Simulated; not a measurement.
Candidate structures and what became of them. C4H5Si, drawn as C1=C[SiH]C=C1. Multiplicity 2 throughout.

Atoms are numbered as in this geometry, which each start damages in one way:

```xyz
10

C     -0.3654    -1.1487    -0.0327
C      0.9710    -0.9076    -0.2321
Si     1.2156     0.9052    -0.1219
C     -0.5626     1.2122     0.1833
C     -1.1899    -0.0075     0.1916
H     -0.7860    -2.1417    -0.0484
H      1.6832    -1.6954    -0.4048
H      2.3761     1.7658    -0.2283
H     -1.0901     2.1367     0.3405
H     -2.2517    -0.1190     0.3527
```
Charge 0, spin multiplicity 2.

Level of theory: PBE0/def2-TZVP, unrestricted.

```
                               start  first stationary point  final structure  point group  ΔE (kcal/mol)
-  ---------------------------------  ----------------------  ---------------  -----------  -------------
A     all coordinates scaled by 0.88                 minimum       same bonds           Cs            0.0
B  positions of Si3 and C4 exchanged                 minimum       same bonds           Cs            0.0
C     all coordinates scaled by 1.25                 minimum       same bonds           Cs            0.0
D     bond Si3-H8 stretched by 0.5 A                 minimum       same bonds           Cs            0.0
E  positions of C2 and Si3 exchanged                 minimum       same bonds           Cs            0.0
```

ΔE is the electronic energy of the final structure above the lowest one found. Bonds are judged by distance (1.2 times the sum of covalent radii, 1.32 for bridging hydrogen, 1.5 where pieces are held stiffly; atoms across a flat four-ring of two O, N, S or halogen bridges, and doubly bridged s-block atoms, are not joined). These are local relaxations, not a global search.
